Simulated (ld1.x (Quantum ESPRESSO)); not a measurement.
**PBEsol RRKJ dataset for Ru, scalar-relativistic all-electron reference.**

Input for ld1.x (Quantum ESPRESSO) 7.5:

```
&input
   title='Ru', zed=44., rel=1, dft='PBESOL', iswitch=3,
   config='[Kr] 4d7 5s1 5p0',
   nld=3, rlderiv=2.35, eminld=-2.0, emaxld=5.0, deld=0.02
 /
 &inputp
   pseudotype=2, tm=.false., rho0=0.01, lloc=-2, rcloc=1.55,
   nlcc=.false.,
   file_pseudopw='Ru.UPF', file_wfcaegen='ae.wfc', file_wfcncgen='nc.wfc', file_beta='beta', file_chi='chi'
 /
3
5S  1  0   1.00   0.00  2.15  2.15  0.0
5P  2  1   0.00   0.00  1.45  1.45  0.0
4D  3  2   7.00   0.00  1.85  1.85  0.0
 &test
   configts(1)='4d7 5s1 5p0'
 /
```

Command:

```bash
ld1.x < Ru.in > Ru.out
```

Output (shortened: banner, matrices, multipoles, cross overlaps and the repeated all-electron block are left out):

```
[... start of the log left out ...]

     normalization and overlap integrals

     s(1S/1S) =  1.000000  <r> =   0.0334  <r2> =    0.0015  r(max) =   0.0216
     s(2S/2S) =  1.000000  <r> =   0.1457  <r2> =    0.0250  r(max) =   0.1229
     s(2P/2P) =  1.000000  <r> =   0.1270  <r2> =    0.0197  r(max) =   0.0981
     s(3S/3S) =  1.000000  <r> =   0.4030  <r2> =    0.1859  r(max) =   0.3600
     s(3P/3P) =  1.000000  <r> =   0.4032  <r2> =    0.1891  r(max) =   0.3555
     s(4S/4S) =  1.000000  <r> =   1.0186  <r2> =    1.1768  r(max) =   0.9193
     s(4P/4P) =  1.000000  <r> =   1.1284  <r2> =    1.4621  r(max) =   0.9785
     s(3D/3D) =  1.000000  <r> =   0.3843  <r2> =    0.1768  r(max) =   0.3022
     s(4D/4D) =  1.000000  <r> =   1.7030  <r2> =    3.6423  r(max) =   1.2102
     s(5S/5S) =  1.000000  <r> =   3.3581  <r2> =   13.0619  r(max) =   2.7273
     s(5P/5P) =  1.000000  <r> =   5.2664  <r2> =   33.5220  r(max) =   3.8702

     ------------------------ End of All-electron run ------------------------

     --------------------- Generating NC pseudopotential ---------------------

      Generating local potential from pseudized AE potential:
      Matching radius rcloc =   1.5500
      Enforcing V''(0)=0 (lloc=-2)

      Local pseudo, rcloc= 1.554 Estimated cut-off energy=    13.33 Ry
     Message from routine compute phi:
     negative determinant

      ld=   0.474945 f2ae -0.610345 faenor  0.150614
           0        1234        1233   101.06969881136041

 %%%%%%%%%%%%%%%%%%%%%%%%%%%%%%%%%%%%%%%%%%%%%%%%%%%%%%%%%%%%%%%%%%%%%%%%%%%%%%
     Error in routine compute_chi (1):
     n is too large
 %%%%%%%%%%%%%%%%%%%%%%%%%%%%%%%%%%%%%%%%%%%%%%%%%%%%%%%%%%%%%%%%%%%%%%%%%%%%%%

     stopping ...
```

The run stopped because the Bessel-function wave could not be built (negative determinant in compute_phi), and the routine for χ then failed on it.

The run took about 0.13 s on one core of a shared server CPU.
